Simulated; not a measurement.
The same group exchange along the group B, Al, Ga.

Calculated with an electronic-structure code (gas phase, PBE0-D4/def2-TZVP geometries, no zero-point term in ΔE). CCSD(T)/CBS adds triple-zeta CCSD(T) − MP2 to the extrapolated MP2 energy (def2 sets, frozen cores). DFT in def2-TZVPP. For Ga, Se outer-core shells are correlated without core-valence functions, which leaves a few kJ/mol of doubt a bond. Scalar relativity is left out up to krypton. One conformer a species, not always the lowest.

```tsv
reaction	ωB97M-V (kJ/mol)	B2PLYP (kJ/mol)	CCSD/CBS(def2) (kJ/mol)	CCSD(T)/CBS(def2) (kJ/mol)
`CB(C)[SeH]` + `C#CSC` → `CSC#C[SeH]` + `CBC`	119	113	126	126
`[CH3][Al]([CH3])[SeH]` + `C#CSC` → `CSC#C[SeH]` + `[CH3][AlH][CH3]`	168	162	175	173
`[CH3][Ga]([CH3])[SeH]` + `C#CSC` → `CSC#C[SeH]` + `[CH3][GaH][CH3]`	156	153	165	163
```

Largest T1 diagnostic: 0.012, for `C#CSC`.

Wall-clock times of runs on species here: PBE0-D4/def2-TZVP vibrational analysis (8 runs), 84 s to 3.7 min each. They ran on 2 to 4 threads of Arm Neoverse V1 or Arm Neoverse V2 (where recorded). Some shared hosts; development build.
